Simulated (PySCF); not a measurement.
C2H10AlN, neutral, multiplicity 1. Atoms are numbered in the order given.

```xyz
14

Al     0.5015     0.1988     0.0000
H      2.0756    -0.1327     0.0000
C     -0.2880     0.8553     1.6989
H      0.0428     0.2826     2.5848
H      0.0017     1.9047     1.8890
H     -1.3939     0.8396     1.6914
C     -0.2880     0.8553    -1.6989
H      0.0017     1.9047    -1.8890
H      0.0428     0.2826    -2.5848
H     -1.3939     0.8396    -1.6914
N     -0.2067    -1.7708     0.0000
H      0.1181    -2.2827    -0.8239
H      0.1181    -2.2827     0.8239
H     -1.2292    -1.8081     0.0000
```
Charge 0, spin multiplicity 1.

Geometry: B3LYP-D3(BJ)/def2-SVP. The structure was generated by enumeration; whether it is a known compound was not checked.

Level of theory: B3LYP/def2-TZVP in PySCF.

Computed frontier levels, gap, dipole moment and polarisability:
The highest occupied level is -6.69 eV and the lowest empty level is -0.51 eV. The orbital gap comes out as 6.18 eV and the dipole moment comes out as 5.08 D. The quadrupole, principal values (traceless, Buckingham form, about the centre of nuclear charge) is -7.36, -6.98, 14.34 D·Å and the mean static polarisability comes out as 64.7 bohr³ (9.59 Å³). The polarisability, principal values is 60.3, 64.0, 69.8 bohr³.
